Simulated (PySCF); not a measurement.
Choosing a molecule for a target property.

Each SMILES stands for a single optimised conformer of the isolated species, non-relativistic unless stated; the electronic structure was computed with PySCF and density fitting.

The conformers computed, where there is a choice (atom-mapped SMILES and torsion angles):
- `[CH3:1][CH2:2][C:3]#[C:4][C:5]([NH2:6])=[O:7]`: H–N6–C5–C4 180°, H–N6–C5–C4 0°
- `[CH2:1]=[C:2]=[CH:3][CH2:4][NH:5][CH:6]=[O:7]`: C2–C3–C4–N5 1°, C3–C4–N5–C6 -119°, C4–N5–C6–O7 -6°
- `[CH3:1][C@@H:2]([F:3])[SiH2:4][Si@H:5]([SiH3:6])[SH:7]`: C1–C2–Si4–Si5 -151°, C2–Si4–Si5–Si6 -35°, H–S7–Si5–Si4 -174°
- `[CH3:1]/[C:2]([SiH3:3])=[CH:4]\[CH2:5][F:6]`: C2–C4–C5–F6 179°
- `[NH2:1][C@H:2]1[C@H:3]2[CH2:4][C@@H:5]12`: H–N1–C2–C3 -155°, H–N1–C2–C3 85°

Question: Wanted: HOMO energy between -9.8 eV and -9.4 eV (wB97X-D/def2-SVPD) and lowest triplet excitation (Tamm–Dancoff) above 4.9 eV (TDA wB97X-D/def2-SVPD), at GFN2-xTB geometries. Which candidate meets both?
A. `[C@@H](C)([SiH2][Si@@H](S)[SiH3])F`
B. `C[Si@H]1C[C@@H](F)C1`
C. `CCC#CC(N)=O`
D. `C[C@@H]1[SiH2]C[C@@H]1F`
E. `C=C=CCNC=O`

Answer: D. Computed values:
```csv
species,HOMO energy,lowest triplet excitation (Tamm–Dancoff)
C[Si@H]1C[C@@H](F)C1,-9.93 eV,7.08 eV
C[C@@H]1[SiH2]C[C@@H]1F,-9.71 eV,6.42 eV
CCC#CC(N)=O,-9.47 eV,4.65 eV
C=C=CCNC=O,-9.36 eV,4.78 eV
[C@@H](C)([SiH2][Si@@H](S)[SiH3])F,-8.92 eV,5.01 eV
```

Question: Wanted: electronic spatial extent ⟨r²⟩ about the centre of nuclear charge between 800 bohr² and 1000 bohr² (wB97X-D/def2-SVPD) and dipole moment below 3 D (wB97X-D/def2-SVPD), at GFN2-xTB geometries. Which candidate meets both?
A. `C[Si@H]1C[C@@H](F)C1`
B. `CCC#CC(N)=O`
C. `Cc1cccc(C#N)p1`
D. `C[C@@H]1[SiH2]C[C@@H]1F`
E. `C/C([SiH3])=C\CF`
F. `C[C@@H](F)[SiH2][Si@H]([SiH3])S`
G. `C(C=C=C)NC=O`

Answer: A. Computed values:
| species | electronic spatial extent ⟨r²⟩ about the centre of nuclear charge | dipole moment |
| --- | --- | --- |
| C[C@@H]1[SiH2]C[C@@H]1F | 720 bohr² | 1.73 D |
| C[Si@H]1C[C@@H](F)C1 | 824 bohr² | 2.25 D |
| C(C=C=C)NC=O | 907 bohr² | 3.89 D |
| C/C([SiH3])=C\CF | 1064 bohr² | 1.95 D |
| CCC#CC(N)=O | 1140 bohr² | 4.57 D |
| Cc1cccc(C#N)p1 | 1404 bohr² | 5.93 D |
| C[C@@H](F)[SiH2][Si@H]([SiH3])S | 2190 bohr² | 1.39 D |

Question: Wanted: static isotropic polarisability above 75 au (wB97X-D/def2-SVPD) and HOMO–LUMO gap below 9 eV (wB97X-D/def2-SVPD), at GFN2-xTB geometries. Which candidate meets both?
A. `[SiH3]/C(C)=C/CF`
B. `Cc1cccc(C#N)p1`
C. `CCC#CC(N)=O`
D. `C[C@@H](F)[SiH2][Si@H]([SiH3])S`

Answer: B. Computed values:
| species | static isotropic polarisability | HOMO–LUMO gap |
| --- | --- | --- |
| CCC#CC(N)=O | 73.1 au | 10.54 eV |
| [SiH3]/C(C)=C/CF | 77.8 au | 10.85 eV |
| Cc1cccc(C#N)p1 | 110.6 au | 8.55 eV |
| C[C@@H](F)[SiH2][Si@H]([SiH3])S | 133.6 au | 9.65 eV |

Question: Wanted: smallest rotational constant between 1.7 GHz and 3 GHz (GFN2-xTB) and lowest singlet excitation above 5.6 eV (TDDFT wB97X-D/def2-SVPD), at GFN2-xTB geometries. Which candidate meets both?
A. `N[C@H]1[C@H]2C[C@@H]12`
B. `C[C@H]1[C@@H](F)C[SiH2]1`
C. `C=C=CCNC=O`
D. `C[Si@H]1C[C@@H](F)C1`
E. `Cc1cccc(C#N)p1`
F. `[SiH2]([Si@H]([SiH3])S)[C@H](F)C`
G. `CCC#CC(N)=O`

Answer: B. Computed values:
```csv
species,smallest rotational constant,lowest singlet excitation
[SiH2]([Si@H]([SiH3])S)[C@H](F)C,0.515 GHz,5.33 eV
Cc1cccc(C#N)p1,0.785 GHz,4.50 eV
CCC#CC(N)=O,0.990 GHz,5.04 eV
C=C=CCNC=O,1.321 GHz,5.86 eV
C[Si@H]1C[C@@H](F)C1,1.595 GHz,7.76 eV
C[C@H]1[C@@H](F)C[SiH2]1,1.820 GHz,7.18 eV
N[C@H]1[C@H]2C[C@@H]12,4.508 GHz,6.86 eV
```

Timing: 8 timed runs behind this (TDDFT wB97X-D/def2-SVPD; inputs of 12 to 18 atoms) took 13 s to 2.3 min of wall time each (median 40 s), on one thread of various Arm Neoverse processors (where recorded). Some hosts were shared with other jobs.
